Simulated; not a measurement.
Fm3+, configuration [Rn] 5f10.5 6f0.5 (fractional occupations, a model configuration). Calculated with a radial shooting solver on a logarithmic mesh with Libxc functionals: Dirac Kohn-Sham, PBE, spin-unpolarised, spherical densities, finite nucleus; open shells fill j = l - 1/2 first; Fermi nuclear charge, rms radius 5.89 fm (estimated from 0.836 A^(1/3) + 0.57 fm).

Radial electron density D(r) = 4 pi r^2 rho(r):

```
   r/bohr * D(r) (the largest magnitude, 197, reaches the edge; | marks zero)
0.0008192 |       *
 0.000969 |         *
 0.001137 |           *
 0.001345 |             *
 0.001579 |                *
 0.001867 |                   *
 0.002191 |                       *
 0.002572 |                          *
 0.003042 |                              *
  0.00357 |                                  *
 0.004223 |                                      *
 0.004956 |                                         *
 0.005862 |                                           *
  0.00688 |                                             *
 0.008138 |                                             *
  0.00955 |                                           *
  0.01121 |                                          *
  0.01326 |                                        *
  0.01556 |                                       *
   0.0184 |                                       *
   0.0216 |                                          *
  0.02555 |                                               *
  0.02998 |                                                   *
  0.03547 |                                                      *
  0.04162 |                                                     *
  0.04884 |                                                  *
  0.05777 |                                             *
   0.0678 |                                            *
   0.0802 |                                               *
  0.09412 |                                                    *
   0.1113 |                                                     *
   0.1307 |                                               *
   0.1546 |                                       *
   0.1814 |                                  *
   0.2128 |                                     *
   0.2518 |                                        *
   0.2955 |                                     *
   0.3495 |                           *
   0.4102 |                  *
   0.4852 |              *
   0.5694 |             *
   0.6735 |            *
   0.7904 |          *
   0.9276 |       *
    1.097 |     *
    1.288 |   *
    1.523 |  *
    1.787 | *
    2.114 |*
    2.481 *
    2.935 *
    3.445 *
    4.042 *
    4.782 *
    5.611 *
    6.638 *
     7.79 *
    9.215 *
    10.81 *
```

D(r) has 4 maxima, at r = 0.00745, 0.0372, 0.105, 0.254 bohr, and minima at 0.0161, 0.0651, 0.183 bohr, inside which lie 2.13, 10.75, 30.19 electrons.

Time and hardware: the run behind this took 0.31 s of wall time on one thread (processor not recorded).
